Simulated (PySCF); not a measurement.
Input for PySCF:
```python
from pyscf import gto, scf, dft

mol = gto.Mole()
mol.atom = '''
    C     1.171013    0.004751   -0.092470
    N     0.446365    1.083380   -0.115987
    C    -0.856665    0.747767    0.092638
    N    -0.942221   -0.666660    0.207449
    N     0.377843   -1.083067    0.014059
    H     2.229201   -0.057500   -0.215749
    H    -1.680901    1.382009   -0.145967
    H    -1.608295   -1.175186   -0.377944
'''
mol.basis = '6-31g'
mol.charge = 0
mol.spin = 2
mol.verbose = 4
mol.build()

mf = dft.UKS(mol)
mf.xc = 'scan'
mf.kernel()
```

Problem. What is the computed dipole moment (SCAN/6-31G (PySCF))?

Solution. 1.73 D

Problem. Estimate the HOMO energy that SCAN/6-31G returns for this input.

Solution. -3.07 eV

Problem. Predict the number of basis functions from SCAN/6-31G.

Solution. 51

These values belong to the state on which the SCF converged, which isn't shown to be the lowest.

Problem. Roughly what does it cost on one core?

Solution. around 12 core-seconds (rough).
